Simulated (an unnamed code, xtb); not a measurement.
## Isomers of C6H4BrF in order of energy

4 gas-phase structures of C6H4BrF, from a drawn sample of its isomers (lower ones may exist). Each was relaxed with GFN2-xTB:

A. `FC1=CC=C/C1=C\Br`, a singlet
B. `Fc1ccc(Br)cc1`, a singlet
C. `FC(Br)=C1C=CC=C1`, a singlet
D. `C=C1C=CC(Br)=C1F`, a singlet

**Question.** Which do you expect lowest at r2SCAN-D4/def2-SVP, and how would the others follow?

**Answer.** Calculated order at r2SCAN-D4/def2-SVP: B (0.000), C (1.584), A (1.653), D (1.736) eV.

Energies above the lowest of each column, in eV; the last columns are at B3LYP-D3(BJ)/def2-SVP geometries and were run for some of them only (a dash: not run or not comparable):

| structure | GFN2-xTB | HF/STO-3G | r2SCAN-D4/def2-SVP | B3LYP-D3(BJ)/def2-SVP | CCSD(T)/def2-SVP + ΔMP2/def2-TZVPP |
| --- | --- | --- | --- | --- | --- |
| B | 0.000 | 0.000 | 0.000 | 0.000 | 0.000 |
| C | 1.489 | 1.772 | 1.584 | 1.615 | 1.480 |
| A | 1.416 | 1.845 | 1.653 | 1.642 | 1.528 |
| D | 1.536 | 1.860 | 1.736 | – | – |

Every level run on B puts it lowest or level with the lowest. Frequencies (GFN2-xTB) were run for A, B, C alone. ΔMP2 is the change of the MP2 energy from the smaller to the larger basis.

Over these structures GFN2-xTB departs from r2SCAN-D4/def2-SVP by 0.086 eV on average once a common shift is removed. The r2SCAN-D4/def2-SVP energy: about 2.4 s on a shared host (unnamed code).

Hardware for the timed runs behind this: 4 threads of Arm Neoverse V1. The machines were shared, and the unnamed code was a development build.
